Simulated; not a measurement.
The vanadium ion V11+, configuration [Ne] 3s2.

All-electron calculation, scalar-relativistic Kohn-Sham, PBE, spin-polarised, spherical densities, point nucleus. Program: a radial shooting solver on a logarithmic mesh with Libxc functionals.

Energy parts (hartree):
part                       energy
total                  -901.09830
kinetic                 910.21544
electron-nucleus      -2011.26829
Hartree                 237.08903
exchange-correlation    -37.13448

Orbitals (lengths in bohr, moments of r in powers of bohr; r(max) is where P^2 peaks):
| orbital | occ. | eigenvalue (hartree) | r(max) | <1/r> |
|---|---|---|---|---|
| 1s | 2 | -207.9308 | 0.04349 | 22.85 |
| 2s | 2 | -32.33150 | 0.2543 | 4.849 |
| 2p | 6 | -28.76199 | 0.2065 | 4.752 |
| 3s | 2 | -10.88086 | 0.7498 | 1.772 |

The highest occupied level is 3s at -296.08 eV. The density falls to 0.001 e/bohr^3 at r = 1.77 bohr. For comparison, the ionisation energy in NIST's Atomic Spectra Database is 308.5 eV (semi-empirical). In exact Kohn-Sham theory the highest level is minus the ionisation energy, but local and semilocal functionals leave it too shallow, through self-interaction and a potential that decays too fast; potentials with the right tail come closer.

Cost: the run behind this needed 0.13 s of wall time on one thread (processor not recorded).
